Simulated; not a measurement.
Reactions of `C=C(O)CC=O`.

Computed with an electronic-structure code on PBE0-D4/def2-TZVP structures; ΔE is electronic, products minus reactants. CCSD(T)/CBS adds triple-zeta CCSD(T) − MP2 to the extrapolated MP2 energy (def2 sets, frozen cores). This one scheme is used for every species. DFT in def2-TZVPP. B3LYP here is the variant with VWN-RPA as its local correlation; programs differ in this. One conformer a species, not always the lowest.

| reaction | B3LYP-D4 (kcal/mol) | r2SCAN-D4 (kcal/mol) | ωB97M-V (kcal/mol) | HF/CBS(def2) (kcal/mol) |
| --- | --- | --- | --- | --- |
| `C=C(O)CC=O` + H₂ → `C=C(C)O` + `C=O` | -7.6 | -6.1 | -7.4 | -12.4 |
| `C=C(O)CC=O` + `C#CO` → `C#COC=O` + `C=C(C)O` | -7.4 | -8.2 | -6.3 | -6.5 |
| `C=C(O)CC=O` + CH₃OH → `C=C(O)CO` + `CC=O` | -4.3 | -4.9 | -4.5 | -3.2 |
| `C=C(O)CC=O` + NH₃ → `NC=O` + `C=C(C)O` | -15.1 | -16.1 | -13.8 | -14.9 |
| `C=C(O)CC=O` + SiH₄ → `C=C(O)[SiH3]` + `CC=O` | -2.8 | -2.6 | -2.3 | -1.4 |

(1) Give the CCSD(T)/CBS values in the same order. (An estimate is asked.)

Largest T1 diagnostic: 0.016, for `C#COC=O`.

Answers

(1) The calculation gave: -7.5, -5.8, -3.9, -11.8, -2.6 kcal/mol.

Wall times of runs on species here (2 to 12 atoms): PBE0-D4/def2-TZVPP single point (13 runs), 0.05 to 3.6 s each; PBE0-D4/def2-TZVP vibrational analysis (10 runs), 0.15 s to 2.1 min each. They ran on 2 to 4 threads of various AMD EPYC and Arm Neoverse processors (where recorded). Some hosts were shared, so the times are rough. The program was a development build.
